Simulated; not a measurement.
Stretching the Br1–H2 bond in HBr (multiplicity 1 held). Energies count from the point at 1.425 Å.


Restricted levels (R-, RO-) in cc, def2 and unpolarised 6-31G sets keep to the state of the molecule at rest. Unrestricted levels (U-) break spin symmetry where that is lower. Active spaces are followed from rest. Curves can end on different states.

Frozen-core correlation. Filled d and f shells under p-block atoms count as core.

Codes used: unnamed code (Gaussian orbitals).

| level | energy at R = 5.699 Å (eV) |
|---|---|
| U-PBE/cc-pVTZ | 4.028 |
| U-r2SCAN/cc-pVTZ | 4.043 |
| R-wB97X-V/cc-pVTZ | ? |
| U-MP2/cc-pVTZ | 3.907 |
| U-CCSD(T)/cc-pVTZ | 3.941 |
| R-CCSDT(Q)/cc-pVTZ | 3.920 |
| CASSCF(8,5)/cc-pVTZ | ? |
| FIC-NEVPT4(SD) on CASSCF(8,5)/cc-pVTZ | 3.932 |
| FIC-MRCISD+Q on CASSCF(8,5)/cc-pVTZ | 3.931 |

### Question
Fill in the missing entries.

### Answer

- R-wB97X-V/cc-pVTZ, energy at R = 5.699 Å (eV): 7.790
- CASSCF(8,5)/cc-pVTZ, energy at R = 5.699 Å (eV): 3.442

Doubts at one or more of the structures used: a spin-contaminated determinant (U-PBE/cc-pVTZ, U-r2SCAN/cc-pVTZ, U-MP2/cc-pVTZ, U-CCSD(T)/cc-pVTZ); a restricted determinant that unrestricted orbitals would lower (R-wB97X-V/cc-pVTZ, R-CCSDT(Q)/cc-pVTZ); other coupled-cluster roots lie near (R-CCSDT(Q)/cc-pVTZ); T1 above 0.05 (R-CCSDT(Q)/cc-pVTZ).

The program is an electronic-structure code.
